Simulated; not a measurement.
`C=N[SiH]([SiH3])Cl`, relaxed with RKS PBE0-D4/def2-TZVP in the Gaussian-basis code of the program from a PBE-D4/def2-SVP geometry. The force threshold is 0.005 eV/Å; the program also tests the step.

Charge 0, multiplicity 1.

Start:

```xyz
11

C    -0.788    0.400   -2.180
N    -0.001    0.756   -1.243
Si   -0.286    0.707    0.484
Si    1.194   -0.868    1.403
Cl   -2.240    0.080    0.983
H    -0.454    0.460   -3.242
H    -1.826    0.016   -2.017
H    -0.098    2.102    1.005
H     0.966   -0.959    2.888
H     0.908   -2.206    0.776
H     2.626   -0.488    1.143
```

(1) By how much does the energy fall, and how many steps does the optimiser take? (An estimate is asked.)

(2) Which bonds change most? (An estimate is asked.)

(3) Give the relaxed structure. (An estimate is asked.)

Answers

(1) The program gave: 0.06 eV, in 8 steps, 1 of them rejected.

(2) Computed: Si3–Cl5 from 2.111 to 2.077 Å; N2–Si3 from 1.751 to 1.725 Å; C1–H7 from 1.119 to 1.099 Å; C1–H6 from 1.115 to 1.095 Å.

(3) Computed: 
```xyz
11

C    -0.789    0.403   -2.160
N    -0.006    0.738   -1.235
Si   -0.282    0.684    0.467
Si    1.190   -0.873    1.400
Cl   -2.218    0.105    0.946
H    -0.465    0.469   -3.205
H    -1.813    0.039   -1.993
H    -0.107    2.062    0.982
H     0.962   -0.949    2.867
H     0.929   -2.203    0.790
H     2.599   -0.476    1.142
```

Wall time of a run on this molecule (11 atoms): PBE0-D4/def2-TZVP relaxation, 38 s. It ran on 4 threads of Arm Neoverse V1. The host was shared, so the time is rough. The program was a development build.
